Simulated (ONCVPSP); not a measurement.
PW91 ONCV dataset for hafnium (Hf), scalar-relativistic all-electron reference.

- Element: Hf (Z = 72)
- Generator: ONCVPSP 4.0.1
- Type: optimised norm-conserving Vanderbilt (ONCV)
- Functional: PW91
- Relativity: scalar-relativistic
- Frozen core: [Kr] 4d10 4f14
- Valence charge: 12
- Reference configuration: 5s2 5p6 5d2 6s2
- Partial waves: 5s+6s: rc 1.45 bohr, ncon 4, nbas 7, qcut 10.9 1/bohr, 2 projectors; 5p: rc 1.50 bohr, ncon 4, nbas 7, qcut 4.5 1/bohr, 3 projectors, debl 3.8 Ha; 5d: rc 3.00 bohr, ncon 4, nbas 8, qcut 4.7 1/bohr, 2 projectors, debl 1.1 Ha
- Local potential: polynomial inside 1.10 bohr (lpopt 5, dvloc0 2 Ha)
- Core correction: none

Does this generation succeed?

No. ONCVPSP 4.0.1 stopped with "ERROR pspot: first pseudo wave function has node, program will stop": the optimised pseudo-wave of the first projector has a node, so the radial equation cannot be inverted for a potential. It happened in the s channel.

Time and hardware: the ONCVPSP run behind this lasted 0.2 s of wall time on one thread (processor not recorded).
